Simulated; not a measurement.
Cost and result for the atomization energy of CH9NOSi2 (`CN([SiH3])[SiH2]O`) (14 atoms, 13 bonds).

| atom | x (Å) | y (Å) | z (Å) |
| --- | --- | --- | --- |
| C1 | -0.2956 | -0.5319 | 1.4444 |
| N2 | 0.2211 | -0.1185 | 0.1420 |
| Si3 | 1.5501 | 0.9892 | 0.1698 |
| Si4 | -0.6195 | -0.5793 | -1.2844 |
| O5 | -1.8715 | 0.3943 | -1.7315 |
| H6 | -0.9598 | -1.3944 | 1.3384 |
| H7 | -0.8571 | 0.2668 | 1.9432 |
| H8 | 0.5190 | -0.8328 | 2.1118 |
| H9 | 2.6896 | 0.3899 | 0.9196 |
| H10 | 1.9471 | 1.2816 | -1.2286 |
| H11 | 1.1907 | 2.2594 | 0.8623 |
| H12 | 0.3210 | -0.5102 | -2.4214 |
| H13 | -1.1451 | -1.9486 | -1.0276 |
| H14 | -2.6900 | 0.3347 | -1.2381 |

Total charge 0; spin multiplicity 1. Geometry: relaxed with PBE0-D4/def2-TZVP. It is one conformer, not always the lowest. Program: an electronic-structure code. All runs use 2 threads of an AMD EPYC 7R13 on a shared host and a share of an NVIDIA H100 80 GB. Times are those of one run each, without the atoms' runs, and a repeat can differ threefold. Electronic energies, without spin–orbit coupling; frozen cores. CCSD(T)/CBS adds CCSD(T) − MP2 in def2-TZVPP to the MP2 limit, and its time is that of the two runs behind it. T1 = 0.011. B3LYP takes the VWN-RPA correlation (the form of Gaussian; ORCA's B3LYP/G).

CCSD(T)/CBS is a level of theory with its own doubt, some kJ/mol a heavy atom from the limit and from the frozen cores, so smaller differences don't rank the functionals.

| level | functions | wall time | atomization (kJ/mol) | difference from CCSD(T)/CBS | per bond |
| --- | --- | --- | --- | --- | --- |
| PBE-D4/def2-TZVPP (with forces) | 303 | 7 s | 4902.6 | -2.3 | -0.2 |
| B2PLYP/def2-TZVPP | 303 | 7 s | 4835.1 | -69.8 | -5.4 |
| ωB97X-V/def2-TZVPP | 303 | 9.5 s | 4918.2 | 13.3 | 1.0 |
| r2SCAN-D4/def2-TZVPP (with forces) | 303 | 10 s | 4874.4 | -30.5 | -2.3 |
| PBE0-D4/def2-TZVPP | 303 | 10 s | 4845.2 | -59.7 | -4.6 |
| B3LYP-D4/def2-TZVPP (with forces) | 303 | 10 s | 4894.8 | -10.1 | -0.8 |
| ωB97M-V/def2-TZVPP (with forces) | 303 | 11 s | 4907.5 | 2.6 | 0.2 |
| CCSD(T)/def2-TZVPP | 303 | 11 s | 4768.2 | -136.7 | -10.5 |
| MP2/def2-QZVPP | 581 | 13 s | 4887.4 | -17.5 | -1.3 |
| CCSD(T)/CBS(def2) | – | 24 s | 4904.9 | 0.0 | 0.0 |

In def2-TZVPP, CCSD(T) changes the Hartree–Fock value by +1189.2 kJ/mol (the triples alone add +57.4 kJ/mol) and MP2 changes it by +1226.0 kJ/mol; breaking electron pairs costs correlation energy, which Hartree–Fock lacks. The D4 term adds +51.4 kJ/mol with B3LYP and +27.2 kJ/mol with PBE0; it sums over pairs of atoms, weighted by their polarisabilities, and B3LYP, whose exchange is more repulsive, gets the larger term. From PBE to PBE0 (25 % exact exchange), in def2-TZVPP and without D4, the atomization energy moves by −52.5 kJ/mol: exact exchange takes away binding that semilocal exchange gives to molecules.
